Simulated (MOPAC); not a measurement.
Isomers of CH2B2. Isolated molecules, 0 K electronic values unless said otherwise. Strings in code marks are SMILES.

Quantity: electronic energy of isomers of CH2B2 relative to `B=C=B`, in kcal/mol. Semi-empirical values (MOPAC) are differences of heats of formation.

Species formed or compared: `B1=CB1` (neutral, multiplicity 1), with this geometry (Å):

```xyz
5

B     -0.3113     1.0856     0.5984
C     -0.8131     0.0180    -0.0774
B      0.7751     0.1503     0.1063
H     -1.3609    -0.7605    -0.5820
H      1.7102    -0.4934    -0.2199
```

Task: Estimate the electronic energy of isomers of CH2B2 relative to `B=C=B` that AM1 // PBE0-D3(BJ)/def2-TZVP (MOPAC) returns for this input.

Result: 33.4 kcal/mol.
